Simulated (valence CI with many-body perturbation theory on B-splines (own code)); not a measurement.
Values are calculated unless marked as measured or tabulated.
From CI to CI+MBPT in Mc XXXV

Level of theory: relativistic CI+MBPT: three valence electrons over a frozen Dirac-Fock core [Xe] 4f14 5d10, radial functions for each j: 8 s, 8 p, 9 d, 9 f, 6 g, 3 h, 2 i, with the one-electron correlation potential Σ1 (screened to all orders), the two-electron term Σ2, the three-electron term Σ3, Breit, model QED; selected single and double excitations, second order for the rest, scaled by the run's own slope (own B-spline code, finite nucleus).

No measured spectrum was set against this ion. As an estimate, large intervals hold to a few tenths of a per cent, small ones and those within an open d or f shell to about a per cent. The start configuration was taken from a lighter ion of the sequence.

Each rung adds one term. CI alone is the Dirac-Coulomb CI over the frozen core; QED comes last and gives the full result, which names the levels. Energies are above (5f5/2^3) J=9/2 on the same rung, in eV.

Levels are named by their leading jj configuration (3d3/2^4 stands for four electrons in 3d with j = 3/2), which in mixed levels can hold well under half, so a name can repeat and another be missing. Letters in brackets count levels of one name in rising energy.

| Level | CI alone |
| --- | --- |
| (5f5/2^3) J=3/2 | 3.598 |
| (5f5/2^3) J=5/2 | 6.041 |
| (5f5/2^2 5f7/2) J=11/2 [a] | 9.632 |
| (5f5/2^2 5f7/2) J=9/2 [a] | 11.602 |
| (5f5/2^2 5f7/2) J=5/2 [a] | 12.889 |
| (5f5/2^2 5f7/2) J=3/2 [a] | 12.863 |
| (5f5/2^2 5f7/2) J=13/2 | 13.186 |
| (5f5/2^2 5f7/2) J=7/2 [a] | 13.197 |
| (5f5/2^2 5f7/2) J=7/2 [b] | 14.816 |
| (5f5/2^2 5f7/2) J=15/2 | 15.232 |
| (5f5/2^2 5f7/2) J=5/2 [b] | 15.897 |
| (5f5/2^2 5f7/2) J=1/2 | 15.921 |
| (5f5/2^2 5f7/2) J=3/2 [b] | 15.964 |
| (5f5/2^2 5f7/2) J=11/2 [b] | 16.446 |
| (5f5/2^2 5f7/2) J=9/2 [b] | 17.749 |
| (5f5/2 5f7/2^2) J=13/2 [a] | 20.964 |

**Question.** What do these energies become with core correlation, Breit and QED?

**Answer.** (5f5/2^3) J=3/2 3.524 (-0.0734); (5f5/2^3) J=5/2 5.908 (-0.1334); (5f5/2^2 5f7/2) J=11/2 [a] 9.706 (+0.0743); (5f5/2^2 5f7/2) J=9/2 [a] 11.641 (+0.0392); (5f5/2^2 5f7/2) J=5/2 [a] 12.878 (-0.0112); (5f5/2^2 5f7/2) J=3/2 [a] 12.959 (+0.0962); (5f5/2^2 5f7/2) J=13/2 13.024 (-0.1610); (5f5/2^2 5f7/2) J=7/2 [a] 13.197 (+0.0001); (5f5/2^2 5f7/2) J=7/2 [b] 14.721 (-0.0949); (5f5/2^2 5f7/2) J=15/2 14.820 (-0.4127); (5f5/2^2 5f7/2) J=5/2 [b] 15.740 (-0.1574); (5f5/2^2 5f7/2) J=1/2 15.811 (-0.1102); (5f5/2^2 5f7/2) J=3/2 [b] 15.831 (-0.1331); (5f5/2^2 5f7/2) J=11/2 [b] 16.121 (-0.3249); (5f5/2^2 5f7/2) J=9/2 [b] 17.387 (-0.3619); (5f5/2 5f7/2^2) J=13/2 [a] 21.005 (+0.0413).

**Question.** How does the ionisation energy move along the ladder, and which term matters most?

**Answer.** CI alone 1018.7, + Σ1 1021.9, + Σ2 1024.6, + Σ3 1024.5, + Breit 1024.3, + QED 1024.4 eV. The largest step is Σ1, 3.2 eV.

The run behind this took 2.9 min of wall time on one thread of Intel Xeon at 2.3 GHz. The host was shared with other jobs.
